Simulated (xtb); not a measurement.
xtb input (GFN1-xTB):

```bash
xtb mol.xyz --gfn 1 --opt tight --chrg 0 --uhf 0
```
mol.xyz:
```
4

Os    -0.00000000    -0.00000000     0.00000000
O      1.69517397    -0.04378527     0.00452600
O     -0.80961245     1.48979000    -0.02461470
O     -0.88556152    -1.44600473     0.02008869
```

Output:

```
           -------------------------------------------------
          |                Calculation Setup                |
           -------------------------------------------------

           -------------------------------------------------
          |                 G F N 1 - x T B                 |
           -------------------------------------------------

        Reference                      10.1021/acs.jctc.7b00118
      * Hamiltonian:
        H0-scaling (s, p, d)           1.850000    2.250000    2.000000
        zeta-weighting                 0.000000
      * Dispersion:
        s8                             2.400000
        a1                             0.630000
        a2                             5.000000
        s9                             0.000000
      * Repulsion:
        kExp                           1.500000
        rExp                           1.000000
      * Coulomb:
        alpha                          2.000000
        third order                    atomic
        anisotropic                    false
      * Halogen bond correction:
        rad-scale                      1.300000
        damping                        0.440000

          ...................................................
          :                      SETUP                      :
          :.................................................:
          :  # basis functions                  22          :
          :  # atomic orbitals                  21          :
          :  # shells                            9          :
          :  # electrons                        26          :
          :  # halogen bonds                     0          :
          :  max. iterations                   250          :
          :  Hamiltonian                  GFN1-xTB          :
          :  restarted?                      false          :
          :  GBSA solvation                  false          :
          :  PC potential                    false          :
          :  electronic temp.          300.0000000     K    :
          :  accuracy                    1.0000000          :
          :  -> integral cutoff          0.2500000E+02      :
          :  -> integral neglect         0.1000000E-07      :
          :  -> SCF convergence          0.1000000E-05 Eh   :
          :  -> wf. convergence          0.2000000E-04 e    :
          :  Broyden damping             0.4000000          :
          :  net charge                          0          :
          :  unpaired electrons                  0          :
          ...................................................

 iter      E             dE          RMSdq      gap      omega  full diag
   1    -17.2826476 -0.172826E+02  0.122E+01    0.88       0.0  T
   2    -17.3548442 -0.721966E-01  0.604E+00    1.30       1.0  T
   3    -17.3600174 -0.517319E-02  0.343E+00    1.18       1.0  T
   4    -17.3606123 -0.594940E-03  0.638E-02    1.21       1.0  T
   5    -17.3606187 -0.636694E-05  0.508E-03    1.21       9.8  T
   6    -17.3606187 -0.164058E-07  0.192E-03    1.21      26.1  T
   7    -17.3606187 -0.695221E-08  0.433E-06    1.21   11539.2  T
[...]
 molecular gradient             ...        0 min,  0.001 sec ( 47.954%)
 printout                       ...        0 min,  0.000 sec (  2.298%)

         :::::::::::::::::::::::::::::::::::::::::::::::::::::
         ::                     SUMMARY                     ::
         :::::::::::::::::::::::::::::::::::::::::::::::::::::
         :: total energy             -17.312993201592 Eh    ::
         :: gradient norm              0.000147182669 Eh/a0 ::
         :: HOMO-LUMO gap              1.746967938947 eV    ::
         ::.................................................::
         :: SCC energy               -17.442232504940 Eh    ::
         :: -> electrostatic           0.188656295479 Eh    ::
         :: repulsion energy           0.130172745240 Eh    ::
         :: dispersion energy         -0.000933441893 Eh    ::
         :: halogen bond corr.         0.000000000000 Eh    ::
         :: add. restraining           0.000000000000 Eh    ::
         :: total charge              -0.000000000000 e     ::
         :::::::::::::::::::::::::::::::::::::::::::::::::::::

           -------------------------------------------------
          |                Property Printout                |
           -------------------------------------------------

    * Orbital Energies and Occupations

         #    Occupation            Energy/Eh            Energy/eV
      -------------------------------------------------------------
         1        2.0000           -0.8016399             -21.8137
         2        2.0000           -0.8000332             -21.7700
         3        2.0000           -0.8000331             -21.7700
         4        2.0000           -0.6341763             -17.2568
         5        2.0000           -0.6341763             -17.2568
         6        2.0000           -0.6115505             -16.6411
         7        2.0000           -0.6115505             -16.6411
         8        2.0000           -0.6091457             -16.5757
         9        2.0000           -0.6050834             -16.4652
        10        2.0000           -0.5713272             -15.5466
        11        2.0000           -0.5713272             -15.5466
        12        2.0000           -0.5574327             -15.1685
        13        2.0000           -0.4642161             -12.6320 (HOMO)
        14                         -0.4000162             -10.8850 (LUMO)
        15                         -0.4000162             -10.8850
        16                         -0.2411148              -6.5611
        17                         -0.2411148              -6.5611
        18                         -0.2223577              -6.0507
        19                          0.1860151               5.0617
        20                          0.1860151               5.0617
        21                          0.7162253              19.4895
      -------------------------------------------------------------
                  HL-Gap            0.0641999 Eh            1.7470 eV
             Fermi-level           -0.4323817 Eh          -11.7657 eV

  Mulliken/CM5 charges         n(s)   n(p)   n(d)
     1Os    1.61425  2.23525   0.548  1.113  4.725
     2O    -0.53808 -0.74508   1.737  4.801  0.000
     3O    -0.53808 -0.74508   1.737  4.801  0.000
     4O    -0.53808 -0.74508   1.737  4.801  0.000

Wiberg/Mayer (AO) data.
largest (>0.10) Wiberg bond orders for each atom

 ---------------------------------------------------------------------------
     #   Z sym  total        # sym  WBO       # sym  WBO       # sym  WBO
 ---------------------------------------------------------------------------
     1  76 Os   6.084 --     2 O    2.028     4 O    2.028     3 O    2.028
     2   8 O    2.274 --     1 Os   2.028     4 O    0.123     3 O    0.123
     3   8 O    2.274 --     1 Os   2.028     2 O    0.123     4 O    0.123
     4   8 O    2.274 --     1 Os   2.028     2 O    0.123     3 O    0.123
 ---------------------------------------------------------------------------
Note: The following floating-point exceptions are signalling: IEEE_UNDERFLOW_FLAG IEEE_DENORMAL
normal termination of xtb

Topologies differ in total number of bonds
Writing topology from bond orders to xtbtopo.mol

 dipole moment from electron density (au)
     X       Y       Z
   0.0000  -0.0000   0.0000  total (Debye):    0.000

           -------------------------------------------------
          |                Geometry Summary                 |
           -------------------------------------------------

      molecular mass/u    :      238.2230744
   center of mass at/Å    :        0.0000000      -0.0000000      -0.0000000
  moments of inertia/u·Å² :        0.6272999E+02   0.6272999E+02   0.1254600E+03
rotational constants/cm⁻¹ :        0.2687332E+00   0.2687332E+00   0.1343666E+00

 * 3 selected distances

     #   Z          #   Z                                           value/Å
     1  76 Os       2   8 O                                       1.6167395 (min)
     1  76 Os       3   8 O                                       1.6167396 (max)
     1  76 Os       4   8 O                                       1.6167396

 * 1 distinct bonds (by element types)

   Z      Z             #   av. dist./Å        max./Å        min./Å
   8 O   76 Os          3     1.6167396     1.6167396     1.6167395

optimized geometry written to: xtbopt.xyz

           -------------------------------------------------
          | TOTAL ENERGY              -17.312993201592 Eh   |
          | GRADIENT NORM               0.000147182669 Eh/α |
          | HOMO-LUMO GAP               1.746967938947 eV   |
           -------------------------------------------------

------------------------------------------------------------------------
------------------------------------------------------------------------
 total:
 SCF:
 ANC optimizer:
```
